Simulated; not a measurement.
Born–Oppenheimer molecular dynamics of H₆N₂OSi (10 atoms, charge 0, multiplicity 1). It starts at the highest image of a converged band. Of that band: Neighbouring images differ by up to 1.8 eV, so the band resolves the path poorly. A vibrational analysis at the climbing image gives one clearly imaginary mode, 1156i cm⁻¹: a first-order saddle point.

Computed with an electronic-structure code, UKS PBE-D4/def2-SVP.

```yaml
ensemble: NVE (velocity Verlet)
time_step: 0.5 fs
steps_asked: 200
starting_velocities_drawn_for: 300 K
seed: 11587
```

Frames 5 fs apart, positions in Å, forces in eV/Å.

Velocities at 40.0 fs (Å/ps):

```
Si 0.34 -5.55 -2.87
H 21.37 -30.12 -68.66
O 1.07 -1.70 15.79
H 25.37 -28.23 87.18
N -9.21 2.77 -6.66
N 4.78 11.20 -3.66
H -14.53 11.70 16.03
H -2.30 9.09 -5.81
H 17.23 -7.96 -13.37
H -11.85 33.00 -42.53
```

```xyz
10
Properties=species:S:1:pos:R:3:forces:R:3 time_fs=40.0 energy_less_start_eV=-1.194 T=1449
Si 0.035 -0.041 -0.410 -0.63 2.16 0.47
H 0.898 -1.114 -1.218 -0.95 0.65 0.68
O -0.668 1.165 -1.509 0.34 -1.77 3.62
H -0.572 1.343 -2.420 0.58 -0.06 -2.04
N 0.963 0.959 0.849 1.12 -1.44 -0.96
N -1.254 -0.584 0.784 0.16 -0.54 -2.12
H 1.115 0.301 1.653 -0.37 0.38 -0.32
H 1.979 1.138 0.575 -1.29 0.05 0.02
H -2.162 -0.896 0.344 1.00 0.14 0.33
H -1.503 0.274 1.278 0.03 0.41 0.31
10
Properties=species:S:1:pos:R:3:forces:R:3 time_fs=45.0 energy_less_start_eV=-1.006 T=1275
Si 0.036 -0.061 -0.423 0.63 1.19 0.71
H 0.863 -1.145 -1.430 -1.11 1.04 1.43
O -0.663 1.142 -1.394 1.16 0.04 -4.08
H -0.345 1.239 -2.431 -1.04 -0.50 3.71
N 0.925 0.959 0.810 -1.04 -1.45 -0.96
N -1.227 -0.528 0.753 0.75 0.62 -0.41
H 1.006 0.415 1.672 0.01 -0.14 0.30
H 1.861 1.195 0.547 1.21 0.55 -0.34
H -2.026 -0.941 0.296 -0.81 -0.49 -0.24
H -1.544 0.425 1.074 0.24 -0.86 -0.12
10
Properties=species:S:1:pos:R:3:forces:R:3 time_fs=50.0 energy_less_start_eV=-0.855 T=1128
Si 0.041 -0.070 -0.428 -0.28 2.05 3.52
H 0.600 -0.978 -1.353 0.87 -1.55 -0.87
O -0.648 1.116 -1.307 -2.80 1.02 2.60
H -0.244 1.094 -2.097 2.14 0.50 -5.57
N 0.883 0.937 0.754 2.08 -0.34 -0.05
N -1.194 -0.473 0.709 -1.16 -2.34 -0.52
H 0.897 0.529 1.715 0.31 0.20 -0.67
H 1.833 1.330 0.494 -1.14 -0.39 0.57
H -1.959 -1.036 0.255 0.46 0.50 0.66
H -1.562 0.462 0.869 -0.48 0.34 0.33
10
Properties=species:S:1:pos:R:3:forces:R:3 time_fs=55.0 energy_less_start_eV=-0.383 T=672
Si 0.046 -0.064 -0.408 0.85 -0.94 0.92
H 0.480 -1.098 -1.405 0.43 -0.28 0.31
O -0.650 1.106 -1.238 1.22 2.10 -7.25
H -0.048 1.049 -2.168 -2.55 0.82 2.82
N 0.868 0.907 0.697 1.46 0.01 1.08
N -1.178 -0.446 0.661 -1.89 -0.68 1.68
H 0.849 0.651 1.672 0.05 -0.45 0.62
H 1.688 1.441 0.521 1.05 0.82 -0.38
H -1.871 -1.090 0.315 -0.71 -0.64 -0.10
H -1.648 0.487 0.728 0.09 -0.76 0.29
10
Properties=species:S:1:pos:R:3:forces:R:3 time_fs=60.0 energy_less_start_eV=-0.319 T=615
Si 0.055 -0.063 -0.378 0.01 -2.27 -2.39
H 0.491 -1.323 -1.437 -0.14 1.50 1.44
O -0.647 1.124 -1.248 -3.33 0.52 2.52
H -0.204 1.192 -2.004 2.78 1.15 -6.09
N 0.888 0.883 0.662 3.88 2.22 3.24
N -1.197 -0.443 0.637 -2.69 -2.67 1.62
H 0.824 0.700 1.684 0.15 -0.17 -0.72
H 1.617 1.625 0.504 -0.84 -0.94 -0.11
H -1.859 -1.207 0.393 0.51 0.34 0.22
H -1.754 0.409 0.656 -0.33 0.32 0.28
10
Properties=species:S:1:pos:R:3:forces:R:3 time_fs=65.0 energy_less_start_eV=-1.087 T=1351
Si 0.065 -0.079 -0.365 -1.61 1.43 -0.75
H 0.486 -1.247 -1.164 0.51 -0.29 -0.14
O -0.660 1.159 -1.283 1.50 1.13 -4.81
H -0.255 1.473 -2.257 -1.42 -1.32 3.62
N 0.964 0.887 0.672 1.08 -0.66 0.35
N -1.257 -0.473 0.641 -0.77 -0.34 0.77
H 0.831 0.695 1.643 0.15 -0.02 1.09
H 1.465 1.715 0.441 0.59 0.84 -0.18
H -1.797 -1.319 0.503 -0.25 -0.36 -0.09
H -1.897 0.344 0.650 0.22 -0.42 0.14
10
Properties=species:S:1:pos:R:3:forces:R:3 time_fs=70.0 energy_less_start_eV=-1.247 T=1502
Si 0.060 -0.081 -0.358 -2.49 3.68 0.87
H 0.616 -1.272 -0.932 0.55 -0.89 -0.77
O -0.661 1.199 -1.361 -0.38 -3.43 4.15
H -0.469 1.627 -2.134 1.27 1.55 -3.55
N 1.065 0.889 0.696 0.30 -0.21 -0.01
N -1.330 -0.518 0.657 0.89 -0.77 -0.47
H 0.885 0.711 1.710 0.35 0.62 -0.92
H 1.362 1.845 0.382 -0.37 -1.02 0.73
H -1.761 -1.454 0.598 0.06 0.46 -0.08
H -2.030 0.226 0.679 -0.17 0.00 0.04
10
Properties=species:S:1:pos:R:3:forces:R:3 time_fs=75.0 energy_less_start_eV=-0.833 T=1106
Si 0.036 -0.056 -0.345 -0.62 0.91 0.37
H 0.842 -1.458 -0.867 -1.19 1.86 0.34
O -0.661 1.211 -1.414 0.80 -0.07 -1.01
H -0.508 1.802 -2.270 0.15 -2.24 2.56
N 1.171 0.883 0.714 -0.50 -1.08 -1.90
N -1.390 -0.570 0.667 1.37 0.36 -0.91
H 0.995 0.831 1.699 -0.29 -0.22 1.00
H 1.205 1.858 0.440 0.04 0.54 -0.16
H -1.724 -1.538 0.673 0.03 0.06 -0.20
H -2.176 0.092 0.716 0.21 -0.12 -0.08
10
Properties=species:S:1:pos:R:3:forces:R:3 time_fs=80.0 energy_less_start_eV=-1.054 T=1313
Si 0.005 -0.020 -0.328 -0.75 1.29 1.00
H 0.820 -1.265 -0.750 -0.70 0.57 -0.30
O -0.653 1.202 -1.456 0.39 -1.55 1.32
H -0.428 1.762 -2.229 0.48 -0.74 0.59
N 1.265 0.866 0.710 -1.70 1.26 -0.05
N -1.426 -0.618 0.661 1.20 0.76 -0.99
H 1.071 0.914 1.754 0.03 -0.72 -1.09
H 1.068 1.888 0.493 0.45 -0.89 -0.11
H -1.681 -1.608 0.699 0.23 -0.07 -0.25
H -2.290 -0.061 0.737 0.37 0.08 -0.13
10
Properties=species:S:1:pos:R:3:forces:R:3 time_fs=85.0 energy_less_start_eV=-1.066 T=1326
Si -0.034 0.030 -0.301 -1.42 2.55 1.89
H 0.703 -1.038 -0.738 1.14 -2.49 -1.43
O -0.641 1.163 -1.468 0.23 -0.67 0.73
H -0.233 1.666 -2.211 0.14 -0.66 0.82
N 1.334 0.862 0.697 -1.90 -0.27 -1.72
N -1.440 -0.654 0.639 1.43 0.27 -0.86
H 1.136 0.839 1.688 -0.15 -0.54 1.02
H 1.015 1.814 0.508 0.39 1.00 -0.20
H -1.582 -1.679 0.669 0.24 0.53 -0.21
H -2.337 -0.183 0.731 -0.10 0.28 -0.03
10
Properties=species:S:1:pos:R:3:forces:R:3 time_fs=90.0 energy_less_start_eV=-1.112 T=1375
Si -0.081 0.094 -0.261 2.12 -2.85 0.03
H 0.726 -1.194 -0.965 -1.07 1.25 0.76
O -0.634 1.112 -1.464 2.02 1.55 -1.87
H 0.132 1.470 -2.109 -2.29 -1.12 2.05
N 1.367 0.859 0.664 -2.69 0.25 -0.04
N -1.432 -0.679 0.602 0.52 1.65 -0.33
H 1.190 0.657 1.698 0.28 0.45 -1.15
H 1.075 1.867 0.506 0.64 -0.54 0.68
H -1.443 -1.690 0.594 -0.06 -0.44 -0.09
H -2.372 -0.262 0.715 0.53 -0.19 -0.04
10
Properties=species:S:1:pos:R:3:forces:R:3 time_fs=95.0 energy_less_start_eV=-1.134 T=1391
Si -0.112 0.137 -0.220 2.32 -3.34 -0.25
H 0.550 -1.132 -1.050 -0.42 0.99 1.10
O -0.613 1.070 -1.466 -1.55 1.13 0.20
H 0.232 1.219 -1.863 1.27 0.79 -1.48
N 1.356 0.857 0.622 -1.91 -0.19 -1.48
N -1.411 -0.686 0.559 0.88 -0.52 0.25
H 1.295 0.536 1.574 0.26 -0.20 1.16
H 1.268 1.878 0.635 0.08 0.31 0.22
H -1.311 -1.720 0.494 -0.34 0.85 0.06
H -2.349 -0.351 0.697 -0.60 0.17 0.22
```

Of the whole run (100 fs, mean temperature of the second half 1149 K): The conserved energy stayed within 0.81 meV per atom of its start (net change 0.27 meV per atom), so the integration is sound. The kinetic energy rose, since the run started high on the potential surface and went downhill. A run of 0.1 ps of so small a system gives no equilibrium averages. The orbitals stay closed-shell, which can raise the energy where a bond breaks towards radicals; this wasn't checked here.

Run time: 4.6 min on 2 threads of Intel(R) Xeon(R) Platinum 8488C (Sapphire Rapids), on a shared host, peak memory 0.17 GiB.
